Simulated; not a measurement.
C₄H₁₁Al, SMILES `CC(C)[CH2][AlH2]`. The species carries charge 0 and has multiplicity 1.

Cartesian coordinates in Å:
```
C 1.026 0.393 -1.011
C 0.332 -0.469 0.035
C 0.062 -1.864 -0.513
C -0.949 0.207 0.528
Al -0.711 1.945 1.401
H 1.944 -0.075 -1.377
H 0.369 0.555 -1.872
H 1.300 1.374 -0.607
H 1.018 -0.571 0.887
H 0.984 -2.354 -0.840
H -0.614 -1.813 -1.373
H -0.409 -2.500 0.240
H -1.469 -0.447 1.244
H -1.655 0.318 -0.308
H -1.925 2.965 1.532
H 0.697 2.335 2.035
```

Q: What are the harmonic wavenumbers in cm⁻¹ at PBE0-D4/def2-TZVP (finite differences of forces, unscaled)? (An estimate is asked.)

A: Computed: 65, 92, 148, 240, 268, 324, 354, 409, 476, 506, 664, 700, 793, 834, 922, 964, 969, 1021, 1094, 1186, 1202, 1224, 1351, 1355, 1390, 1406, 1426, 1474, 1483, 1493, 1497, 1899, 1905, 2998, 3012, 3022, 3034, 3042, 3088, 3104, 3113, 3115.

Q: Is this a minimum?

A: Yes, all 42 modes are real.

Q: Give the ideal-gas thermochemistry at 298.15 K and 1 bar (rigid rotor, harmonic oscillator; point group C1, symmetry number 1).

A: Zero-point energy 350.9 kJ/mol; H(298) − E = 374.9 kJ/mol; entropy 363.1 J/(mol·K), of which translation 164.4, rotation 112.7, vibration 86.1; G(298) − E = 266.6 kJ/mol. Modes under 100 cm⁻¹ are hindered rotations or soft bends, so the harmonic entropy is rough.

Q: Rotational constants (cm⁻¹)?

A: 0.2446, 0.06773, 0.0577.

Wall-clock times of runs on this molecule (16 atoms): PBE0-D4/def2-TZVP relaxation, 2.6 min; PBE0-D4/def2-TZVP vibrational analysis, 8.3 min. They ran on 4 threads (processor not recorded). The program was a development build.
